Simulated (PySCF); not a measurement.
**Telling isomers of C6H4ClF apart by NMR**

All values are calculated (PySCF 2.14): GFN2-xTB structure, PBE0/pcSseg-1 with gauge-including orbitals. No solvent, non-relativistic Hamiltonian, one conformer, averaged over atoms made equivalent by symmetry, fast rotation or ring inversion.

Shifts are taken against calculated references (same method and geometry level): TMS for ¹H (31.72 ppm) and ¹³C (186.93 ppm). Splittings of carbon signals by F and P are missing where no couplings were computed. Where no couplings were computed, multiplicities follow the n + 1 count of equivalent neighbours, and m marks all less simple cases (inequivalent or close neighbours, rings, F or P nearby). Shifts are as computed. Against solution values, carbons near 30 ppm lie about +3 ppm off and those near 130 ppm about +5 ppm; carbons on Cl a further +6 ppm. Of 1211 compounds with measured shifts, 218 miss one by over three times the rms of a fit or turn the order of signals round; such compounds aren't used in these exercises. Carbons bonded to Cl come out too deshielded.

(1) Tabulate the signals of `Fc1ccccc1Cl`, `Fc1ccc(Cl)cc1` and their relative energies.

(2) What is the quickest way to tell Fc1ccccc1Cl from Fc1ccc(Cl)cc1?

Answers

(1) 
```tsv
SMILES	carbon types	δC	δH	E rel. (kcal/mol)
Fc1ccccc1Cl	2×C 4×CH	168.8, 137.5, 133.4, 133.2, 129.6, 122.8	7.70 (m, 1H), 7.48 (m, 1H), 7.44 (m, 1H), 7.36 (m, 1H)	1.8
Fc1ccc(Cl)cc1	2×C 4×CH	171.2, 140.2, 136.5, 122.5	7.60 (m, 2H), 7.32 (m, 2H)	0.0
```

Energies are electronic energies at PBE0/pcSseg-1 on these geometries, without zero-point or thermal terms, each for the one conformer computed, which needn't be the lowest.

(2) Count the carbon signals: 6 against 4. The first has an aromatic carbon bearing chlorine (C) at 133.2 ppm, the second an aromatic carbon bearing chlorine (C) at 140.2 ppm. Their most deshielded carbons lie at 168.8 and 171.2 ppm.

Time and hardware: of two timed runs behind this (PBE0/pcSseg-1 NMR shielding; inputs of 12 atoms), the shorter needed 21 s of wall time and the longer 32 s, on one thread (processor not recorded).
